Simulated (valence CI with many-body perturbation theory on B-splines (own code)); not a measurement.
## Energy levels of Db⁶⁶⁺

Calculated by valence CI with perturbative core correlation (CI+MBPT): three valence electrons over a frozen Dirac-Fock core [Kr], a basis of 7 s, 7 p, 8 d, 6 f, 4 g, 1 h functions for each j, with the one-electron correlation potential Σ1 (screened to all orders), the two-electron term Σ2, the three-electron term Σ3, Breit, model QED; selected single and double excitations, second order for the rest, scaled by the run's own slope (own B-spline code, finite nucleus).

No measured spectrum was set against this ion. As an estimate, large intervals hold to a few tenths of a per cent, small ones and those within an open d or f shell to about a per cent. Excitations out of the core, of the other parity, are not computed and may begin above about 226 eV (a cautious bound); beyond it only levels of the ground parity were kept, without lifetimes.

Levels 1 to 19 of 19, with energies above the lowest level, (4d3/2^3) J=3/2. "Leading %" is the weight of the configuration and term that name the level; weights of strongly mixed levels are sums over their largest components and can fall short. In the jj column 3d3/2^4 stands for four electrons in 3d with j = 3/2. Lifetimes count E1, E2, E3, M1 and M2 decay at the calculated energies, and are blank where another channel may lead or the interval is too uncertain; long ones can be off by a factor of two.

```
No.  Configuration  Term     J  E (eV)  Leading %  Lifetime  Second component      g             Leading jj
  1            4d3    2D   3/2    0.00         43                 38 % 4d3 4F  0.761        4d3/2^3 (100 %)
  2            4d3    4F   5/2  110.19         78   67.9 ns       20 % 4d3 2D  1.060  4d3/2^2 4d5/2 (100 %)
  3            4d3    4P   3/2  113.58         38   87.7 ns       35 % 4d3 4F  1.146  4d3/2^2 4d5/2 (100 %)
  4            4d3    2H   9/2  116.76         50                 40 % 4d3 2G  1.018  4d3/2^2 4d5/2 (100 %)
  5            4d3    2G   7/2  117.21         51   41.5 μs       25 % 4d3 2F  1.026  4d3/2^2 4d5/2 (100 %)
  6            4d3    4P   1/2  117.24         55    237 ns       45 % 4d3 2P  1.761  4d3/2^2 4d5/2 (100 %)
  7            4d3    2D   5/2  132.92         53   1.13 μs       25 % 4d3 2F  1.192   4d3/2^2 4d5/2 (99 %)
  8            4d3    4F   7/2  225.86         74   41.1 ns       24 % 4d3 2G  1.141  4d3/2 4d5/2^2 (100 %)
  9            4d3    4F   9/2  229.44         47                 39 % 4d3 2H  1.125  4d3/2 4d5/2^2 (100 %)
 10            4d3    4P   3/2  232.10         40                 36 % 4d3 2D  1.087  4d3/2 4d5/2^2 (100 %)
 11            4d3    4P   5/2  234.13         49                 29 % 4d3 2D  1.339   4d3/2 4d5/2^2 (99 %)
 12            4d3    2P   1/2  234.13         55                 45 % 4d3 4P  1.555  4d3/2 4d5/2^2 (100 %)
 13            4d3    2H  11/2  235.39        100                              1.080  4d3/2 4d5/2^2 (100 %)
 14            4d3    2F   7/2  240.68         73                 25 % 4d3 2G  1.070  4d3/2 4d5/2^2 (100 %)
 15            4d3    2F   5/2  241.15         46                 41 % 4d3 2D  1.064  4d3/2 4d5/2^2 (100 %)
 16            4d3    2D   3/2  254.14         86                 10 % 4d3 2P  0.841   4d3/2 4d5/2^2 (99 %)
 17            4d3    2G   9/2  345.23         46                 44 % 4d3 4F  1.177        4d5/2^3 (100 %)
 18            4d3    2P   3/2  353.46         46                 35 % 4d3 2D  1.175        4d5/2^3 (100 %)
 19            4d3    2D   5/2  359.70         56                 20 % 4d3 2F  1.178         4d5/2^3 (99 %)
```

The ionisation energy to 4d2 3F_2 of the next ion comes out as 4711 eV (NIST: 4710 ± 40 eV (theoretical)). All 19 levels together are meant to be complete up to 226.34 eV.

Timing: the run behind this took 28 s of wall time on one thread of Intel Xeon at 2.3 GHz. The host was shared, so the time is rough.
